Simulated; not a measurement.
Consider the substitution at a C–Al bond: `C=[CH][AlH][SiH2]Cl` + H–F → `C=CF` + `[AlH2][SiH2]Cl`.

Program: an electronic-structure code. Geometries: PBE0-D4/def2-TZVP. ΔE: electronic, gas phase. CCSD(T)/CBS is the MP2 limit (def2-TZVPP, def2-QZVPP) plus CCSD(T) − MP2 in def2-TZVPP, frozen cores. This one scheme is used for every species. DFT in def2-TZVPP. B3LYP here is the variant with VWN-RPA as its local correlation; programs differ in this. Each species was taken in one conformer, which may not be the lowest.

`C=[CH][AlH][SiH2]Cl`:

Z-matrix (Å, degrees):
```
Si
Cl 1 2.081
Al 1 2.466 2 113.7
H 1 1.490 2 106.0 3 123.6
H 1 1.490 2 106.0 3 -123.6
C 3 1.935 1 121.8 2 -0.1
H 3 1.591 1 116.7 2 179.9
C 6 1.338 3 121.9 1 0.3
H 6 1.091 3 121.4 1 -179.8
H 8 1.087 6 122.1 3 -0.1
H 8 1.089 6 122.4 3 179.9
```

H–F:

```xyz
2

F     0.039   -0.458    0.002
H    -0.039    0.458   -0.002
```

`C=CF`:

Cartesian coordinates in Å:
```
C 0.184 0.024 0.676
C -0.125 -0.082 -0.599
F -0.886 0.818 -1.227
H -0.168 0.853 1.277
H 0.804 -0.733 1.134
H 0.191 -0.880 -1.262
```

`[AlH2][SiH2]Cl`:

Cartesian coordinates in Å:
```
Al -0.413 1.076 -0.861
Si 0.251 -0.609 0.799
Cl 0.737 -2.234 -0.420
H 0.686 2.025 -1.498
H -1.916 1.131 -1.364
H -0.807 -1.080 1.734
H 1.461 -0.309 1.610
```

```csv
level,ΔE (eV)
B3LYP,0.68
CCSD/CBS(def2),0.92
```

**Question.** What does CCSD(T)/CBS give? (Estimate.)

**Answer.** The calculation gave: +0.95 eV. The listed levels differ from it by -0.27, -0.03 eV.

Largest T1 diagnostic among the species: 0.012.

The D4 term adds +0.10 eV with B3LYP and +0.06 eV with PBE0; it sums over pairs of atoms, weighted by their polarisabilities, and B3LYP, whose exchange is more repulsive, gets the larger term. From PBE to PBE0 (25 % exact exchange), in def2-TZVPP and without D4, ΔE moves by +0.06 eV.

CCSD(T)/CBS has its own doubt, a few kJ/mol and more with outer-core shells, so smaller differences from it don't rank the levels.

Wall-clock times of runs on species here (2 to 11 atoms): CCSD(T)/def2-QZVPP single point, 0.75 s on 2 threads; PBE0-D4/def2-TZVPP single point (4 runs), 0.15 to 3.9 s each on 2 to 4 threads; MP2/def2-QZVPP single point (3 runs), 5.5 to 26 s each on 2 to 4 threads; CCSD(T)/def2-TZVPP single point (4 runs), 0.25 s to 2.6 min each on 2 to 4 threads; PBE0-D4/def2-TZVP vibrational analysis (3 runs), 1.2 to 69 s each on 2 threads; PBE0-D4/def2-TZVP relaxation (4 runs), 0.76 s to 1.9 min each on 2 to 4 threads. The processor was Arm Neoverse V1 (where recorded). Some hosts were shared with other jobs. The program was a development build.
